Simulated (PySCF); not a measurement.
Species: C₄H₄F₃S (charge -1).
Cartesian coordinates in Å at the GFN2-xTB level; atoms count from 1:
```
atom  x, y, z in Å
F1    -2.7284   -0.1302    0.6727
C2    -1.5596    0.3770    0.1741
F3    -1.8733    0.7863   -1.0681
F4    -1.3330    1.4854    0.8926
C5    -0.4359   -0.6355    0.2159
C6     0.8448   -0.0915   -0.3466
C7     1.9619    0.0618    0.3908
S8     3.4605    0.6174   -0.1633
H9    -0.7981   -1.5079   -0.3456
H10   -0.3000   -0.9201    1.2624
H11    0.8394    0.1688   -1.3944
H12    1.9229   -0.2123    1.4482
```

The closed-shell SCF was solved with PySCF and density fitting under several settings on one GFN2-xTB geometry (grid level 2 and gas phase unless stated).

| settings | basis functions | SCF cycles | E (Eh) | HOMO (eV) | LUMO (eV) |
| --- | --- | --- | --- | --- | --- |
| PBE0/pcSseg-1 | 163 | 14 | -851.9378 | -0.21 | 5.08 |
| B3LYP/6-31++G**, grid level 4 | 172 | 16 | -852.6217 | -0.37 | 2.66 |

Estimate the row for these settings: PBE0/def2-SVPD, start guess atom.

| settings | basis functions | SCF cycles | E (Eh) | HOMO (eV) | LUMO (eV) |
| --- | --- | --- | --- | --- | --- |
| PBE0/def2-SVPD, start guess atom | 208 | 11 | -851.5686 | -0.59 | 3.81 |

Over all rows, what range does the HOMO–LUMO gap span?

From 3.03 eV (B3LYP/6-31++G**, grid level 4) to 5.29 eV (PBE0/pcSseg-1). The functional of the narrowest has 20 % exact exchange, that of the widest 25 % exact exchange.

Compare two rows with the functional PBE0: PBE0/def2-SVPD, start guess atom and PBE0/pcSseg-1. Which energy is lower, and by how much?

PBE0/pcSseg-1 (163 functions) lies 0.3692 Eh or 232 kcal/mol below PBE0/def2-SVPD, start guess atom (208 functions). The smaller set gives the lower energy; the two sets aren't nested, so the variational bound doesn't order them by size.

Cycle counts include a coarse-grid stage where the run had one. All basis functions are spherical, in the Pople sets too.

One conformer stands for the species.

Wall times with 12 atoms in the input: PBE0/pcSseg-1 NMR shielding, 9.3 s; B3LYP/6-31++G** NMR shielding, 20 s; PBE0/def2-SVPD indirect spin-spin coupling, 21 s. They ran on one thread of AMD EPYC 9R45. The times give a sense of scale, and aren't a controlled comparison. The hosts were shared with other jobs.
